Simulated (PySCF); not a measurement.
## Levels of Db⁶⁸⁺ from EOM-EA-GCCSD

Reference: closed-shell Db⁶⁹⁺, [Kr]; one electron is added. Calculated with PySCF 2.14, two-component X2C-1e with screened spin-orbit coupling, an uncontracted even-tempered set (17 s from 6 bohr⁻², ratio 2.6; 16 p from 7.8 bohr⁻², ratio 2.6; 11 d from 7.8 bohr⁻², ratio 2.6; 5 f from 8 bohr⁻², ratio 2.8); frozen [Ar] 3d10; the 110 highest virtual spinors dropped; of the others 74 kept and the rest restored at second order. No Breit or QED terms. Binding energies in eV.

| level | Koopmans | second order | EOM-CCSD |
| --- | --- | --- | --- |
| 4d3/2 | 4897.5 | 4899.4 | 4899.3 |
| 4d5/2 | 4776.5 | 4778.2 | 4778.1 |

For comparison, the ionisation energy of Db⁶⁸⁺ is 4900 ± 50 eV (theoretical estimate listed by NIST; NIST Atomic Spectra Database, ionization energies).

The PySCF run behind this took 21 s of wall time on one thread of Arm Neoverse V1. The host was shared, so the time is rough. Work shared with other runs, such as the integrals, isn't counted.
